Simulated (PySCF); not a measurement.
Point-charge models of `C([SiH3])#CC/C(C(Cl)(Cl)Cl)=N\[H]` against its computed dipole.

Coordinates (GFN2-xTB, Å) and charges (e) from the PBE0/pcSseg-1 density (PySCF):

| atom | x | y | z | Mulliken | IAO | Hirshfeld | ESP-fitted |
| --- | --- | --- | --- | --- | --- | --- | --- |
| N1 | -1.203 | -1.217 | 0.725 | -0.2660 | -0.3941 | -0.2018 | -0.6610 |
| C2 | -1.493 | -0.103 | 0.234 | +0.1029 | +0.1701 | +0.0701 | +0.7561 |
| C3 | -0.554 | 0.924 | -0.358 | -0.0481 | -0.3228 | -0.0674 | -0.3772 |
| C4 | 0.816 | 0.455 | -0.322 | +0.0279 | -0.0121 | -0.0260 | +0.1184 |
| C5 | 1.929 | -0.003 | -0.261 | -0.4612 | -0.3554 | -0.1635 | -0.4094 |
| Si6 | 3.643 | -0.692 | -0.172 | +0.5087 | +0.6354 | +0.3439 | +0.4702 |
| C7 | -2.955 | 0.288 | 0.223 | -0.3902 | +0.0044 | +0.0913 | -0.6735 |
| Cl8 | -3.177 | 1.780 | 1.175 | +0.0427 | -0.0341 | -0.0224 | +0.0882 |
| Cl9 | -3.977 | -0.977 | 0.907 | +0.0913 | +0.0087 | -0.0258 | +0.1288 |
| Cl10 | -3.482 | 0.603 | -1.451 | +0.0424 | -0.0336 | -0.0212 | +0.0885 |
| H11 | -0.211 | -1.446 | 0.718 | +0.1921 | +0.2700 | +0.1104 | +0.3676 |
| H12 | -0.853 | 1.130 | -1.390 | +0.1961 | +0.1925 | +0.0531 | +0.1676 |
| H13 | -0.647 | 1.857 | 0.207 | +0.1963 | +0.1927 | +0.0539 | +0.1651 |
| H14 | 4.511 | 0.124 | -1.021 | -0.0781 | -0.1056 | -0.0635 | -0.0685 |
| H15 | 4.066 | -0.640 | 1.229 | -0.0777 | -0.1079 | -0.0655 | -0.0794 |
| H16 | 3.577 | -2.074 | -0.653 | -0.0790 | -0.1081 | -0.0658 | -0.0814 |

Problem. Form Σ q r in debye for every column and set it beside the full dipole.

Solution. The full density gives (2.48, 0.88, -0.71) D, 2.73 D in size; dipole vectors point from the negative to the positive end.

| scheme | μx | μy | μz | size (D) | share of the full size (%) | angle to the full dipole (°) |
| --- | --- | --- | --- | --- | --- | --- |
| Mulliken | 1.92 | 1.65 | -0.97 | 2.71 | 99 | 21 |
| IAO | 2.64 | 0.46 | -0.55 | 2.73 | 100 | 10 |
| Hirshfeld | 0.86 | 0.46 | -0.33 | 1.03 | 38 | 9 |
| ESP-fitted | 2.57 | 0.83 | -0.71 | 2.79 | 102 | 2 |

Problem. Which set comes closest?

Solution. Length of the difference vector: ESP-fitted 0.10 D, IAO 0.48 D, Mulliken 0.98 D, Hirshfeld 1.72 D. Closest: ESP-fitted. ESP charges are fitted to the potential around the molecule, whose slowest-falling term is the dipole's. The schemes that divide the density aren't constrained to reproduce the dipole.

Problem. What is left for the Hirshfeld atoms' own dipoles?

Solution. The Hirshfeld atoms' densities add up to the full density, so μ = Σ q r + Σ (atomic dipoles). The atomic dipoles sum to (2.48, 0.88, -0.71) − (0.86, 0.46, -0.33) = (1.62, 0.42, -0.38) D, 1.72 D in size.

Problem. With the origin at the mean of the coordinates, (0.000, 0.001, -0.013) Å, which are the largest single terms, by size, of the ESP-fitted dipole along the direction of the full one?

Solution. C7 +8.59, Si6 +7.07, N1 +5.34, C2 -5.29, C5 -3.58 D; all 16 atoms together +2.79 D. The single terms depend on the origin, their sum doesn't.

Problem. Give the size of the full dipole in other units.

Solution. 2.73 D = 1.072 au = 0.567 e·Å = 9.09 × 10⁻³⁰ C·m.

The structure is a single GFN2-xTB conformer in the gas phase; no vibrational or solvent corrections.

The run behind these numbers computed NMR shieldings as well. Time: 59 s (with the writing of density and orbital grids); peak memory 1.1 GiB. Hardware: one thread, Arm Neoverse V2 (aarch64), shared host with 96 logical CPUs at a one-minute load of 46.

Shape of the structure used: `[H]/[N:1]=[C:2](\[CH2:3][C:4]#[C:5][SiH3:6])[C:7]([Cl:8])([Cl:9])[Cl:10]`: N1–C2–C3–C4 1°, N1–C2–C7–Cl8 119°.
